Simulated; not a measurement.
Nb III, configuration [Kr] 4d2.5 4f0.5 (fractional occupations, a model configuration). Method: scalar-relativistic Kohn-Sham, OLYP, spin-polarised, spherical densities, finite nucleus; open shells are filled with parallel spins first (spin-orbit coupling, left out, can overturn this in heavy ions); Fermi nuclear charge, rms radius 4.324 fm; computed with a radial shooting solver on a logarithmic mesh with Libxc functionals.

Unscreened Slater integrals over Kohn-Sham orbitals (hartree). They are taken over the spin-up orbitals.

integral,value
"F0(4f,4f)",0.14919
"F2(4f,4f)",0.078017
"F4(4f,4f)",0.050922
"F6(4f,4f)",0.037313
"F0(4f,4d)",0.19277
"F2(4f,4d)",0.038090
"F4(4f,4d)",0.016427
"G1(4f,4d)",0.024790
"G3(4f,4d)",0.014180
"G5(4f,4d)",0.0096896
"F0(4f,4p)",0.19452
"F2(4f,4p)",0.024144
"G2(4f,4p)",0.0074135
"G4(4f,4p)",0.0048023
"F0(4f,4s)",0.19481
"G3(4f,4s)",0.0041892
"F0(4d,4d)",0.51578
"F2(4d,4d)",0.26090
"F4(4d,4d)",0.17069
"F0(4d,4p)",0.58741
"F2(4d,4p)",0.28620
"G1(4d,4p)",0.35346
"G3(4d,4p)",0.21559
"F0(4d,4s)",0.60714
"G2(4d,4s)",0.25022
"F0(4p,4p)",0.70159
"F2(4p,4p)",0.37022
"F0(4p,4s)",0.73708
"G1(4p,4s)",0.50004
"F0(4s,4s)",0.77943

Derived for the open shells (J is the average intra-shell exchange parameter used in DFT+U). 4d: Racah B = F2/49 - 5 F4/441 = 0.003389 hartree, C = 35 F4/441 = 0.01355 hartree, C/B = 4.00, F4/F2 = 0.654, J = (F2 + F4)/14 = 0.03083 hartree. 4f: F4/F2 = 0.653, F6/F2 = 0.478, J = (286 F2 + 195 F4 + 250 F6)/6435 = 0.006460 hartree.

The calculation behind this took 0.21 s of wall time on one thread (processor not recorded).
